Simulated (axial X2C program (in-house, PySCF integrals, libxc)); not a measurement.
# Ω levels of NoS⁺ from open-shell CI on f13 s0

Computed with an axial X2C code built on PySCF integrals: two-component X2C with atomic mean-field Coulomb and Gaunt terms, basis No dyall-v3z, S dyall-v3z (cores contracted in-house). Orbitals come from Hartree–Fock averaged over the configuration No f13 s0; CI then distributes these electrons over the f, s shells of No.

R = 2.237 Å (near the minimum of the configuration average).

Active spinors (ω > 0):

```
shell    ω  ε (eV)                     character
    f  5/2  -27.12                     100% No f
    f  3/2  -26.49                      98% No f
    f  1/2  -25.33              90% No f, 6% S p
    f  7/2  -24.58                     100% No f
    f  5/2  -24.42                     100% No f
    f  3/2  -23.84                      96% No f
    f  1/2  -23.67                      95% No f
    s  1/2   -6.12  64% No s, 14% No p, 14% No d
```

Lowest levels of this model:

| Ω | energy (cm⁻¹) | g∥ | configuration |
| --- | --- | --- | --- |
| 1/2 | 0 | 1.16 | 100% f13 |
| 3/2 | 547 | 3.52 | 100% f13 |
| 5/2 | 2124 | 5.75 | 100% f13 |
| 7/2 | 3447 | 8.00 | 100% f13 |
| 1/2 | 17385 | 0.84 | 100% f13 |

g∥ is the magnitude of 2⟨Lz + ge Sz⟩ for the +Ω component.

**Question.** From Ω and g∥ of the lowest level, whose 2⟨Lz + ge Sz⟩ is positive, find ⟨Sz⟩ and ⟨Lz⟩ (ge = 2.0023).

**Answer.** Ω = ⟨Lz⟩ + ⟨Sz⟩ = 1/2 and ⟨Lz⟩ + ge⟨Sz⟩ = 0.580, so ⟨Sz⟩ = 0.08 and ⟨Lz⟩ = 0.42.

Occupations of the active spinors in the lowest level by ω, shell by shell in order of energy: -7/2: 1.00; -5/2: 1.00 1.00; -3/2: 1.00 1.00; -1/2: 1.00 0.00 0.00; 1/2: 1.00 1.00 0.00; 3/2: 1.00 1.00; 5/2: 1.00 1.00; 7/2: 1.00. The leading determinant has weight 1.00 among 67.

This point took 2 s on 1 thread of AMD EPYC 9B45 (Zen 5), with other jobs on the host.

There is no dynamic correlation: spin–orbit spacings and, for f shells, spacings inside one term are the most reliable numbers, splittings between terms come out too wide, and energies between configurations are not reliable, so the lowest level need not be the ground state of the molecule. At most 4 roots were kept for each Ω > 0 (twice that for Ω = 0) within 2.2 eV of the lowest, so higher up levels can be missing between those listed; levels with Ω > 0 are doubly degenerate and listed once, Ω = 0 levels singly. States that fill the shells left empty in the average are placed too high. Along the bond the averaged SCF switches between close solutions, so this one may not be the lowest.
